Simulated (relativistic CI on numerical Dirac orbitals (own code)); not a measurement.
# One change at a time: Fl⁷⁵⁺

Base calculation: Dirac-Coulomb-Breit CI, separate exchange-only KLI orbitals for each configuration, model QED (radiative potential, 1s self-energy scaled to tabulated hydrogen-like ionisation energies up to Z = 110 and extrapolated), unscaled Slater integrals.

CI space (outside the closed core [Ar] 3d10): 4s²4p⁶4d³, 4s²4p⁶4d²4f, 4s²4p⁵4d⁴, 4s²4p⁵4d³4f, 4s4p⁶4d⁴, 4s4p⁶4d³4f, 4s²4p⁶4d4f5s, 4s²4p⁶4d²5s, 4s²4p⁶4d²5p, 4s²4p⁵4d³5s, 4s²4p⁶4d²5d, 4s²4p⁶4d²5f, 4s²4p⁶4d5s5p, 4s²4p⁶4d²5g, 4s²4p⁵4d³5p, 4s4p⁶4d²4f5s, 4p⁶4d⁴4f, 4s²4p⁶4d²6s, 4s4p⁶4d³5s, 4s²4p⁶4d²6p, 4s²4p⁶4d²6f, 4s²4p⁶4d²7p, 4s²4p⁶4d4f², 4s²4p⁶4f³, 4s²4p⁵4d4f³, 4s4p⁶4d4f³, 4s²4p⁶4f²5s, 4s²4p⁶4d5s², 4s²4p⁶4f5s², 4s²4p⁵4d4f5s², 4s4p⁶4d4f5s², 4s²4p⁶4d5p², 4s²4p⁶4f5p², 4s²4p⁵4d4f5p², 4s4p⁶4d4f5p², 4s²4p⁶5s5p². Double excitations out of closed p, d and f shells are left out; levels of such configurations are missing from the list, as are those of other unlisted configurations, and high levels can miss mixing partners. These lack a partner that the ground configuration has and come out too high: 4s²4p⁶4d²5p, 4s²4p⁵4d³5s, 4s²4p⁶4d²5d, 4s²4p⁶4d²5f, 4s²4p⁶4d²5g.

Variants: (1) P86 correlation estimate; (2) QED terms removed; (3) one mean potential for all configurations. Shifts of the energy above 4s²4p⁶4d³ ²D3/2, in eV, for the lowest level and the first level of each name with at least 55 % of one term (blank where a level changes its place among those of its configuration and J or its character, or is not in the variant):

| Level | Base | Δ(1) | Δ(2) | Δ(3) |
| --- | --- | --- | --- | --- |
| 4s²4p⁶4d³ ²D3/2 | 0.000 | 0.000 | 0.000 | 0.000 |
| 4s²4p⁶4d³ ⁴F5/2 | 167.924 | +0.001 | -0.306 | -0.003 |
| 4s²4p⁶4d³ ⁴F7/2 | 342.209 | +0.001 | -0.612 | -0.005 |
| 4s²4p⁶4d³ ²H11/2 | 352.953 | +0.002 | -0.612 | -0.005 |
| 4s²4p⁶4d³ ²F7/2 | 359.305 | +0.001 | -0.610 | -0.005 |
| 4s²4p⁶4d²4f ⁴I°9/2 | 538.454 | +2.229 | +0.092 | -0.517 |
| 4s²4p⁵4d⁴ ²K°15/2 | 672.654 | +0.212 | +1.305 | -0.448 |

At this charge energies of transitions that change n are usually good to better than 1 %, and those within a shell (Δn = 0) to a few per cent.

Ionisation energy from the two ground configurations alone: base 5982.64 eV; P86 correlation estimate 5984.83 eV.

LS names give the leading component of a level, which can be under half, so a name can repeat, a term be missing and a line seem to break the LS rules.

Cost: 4 timed runs behind this took 13 to 15 s of wall time each, on one thread of Intel Xeon 6975P-C (Granite Rapids). The hosts were shared, so the times are rough.
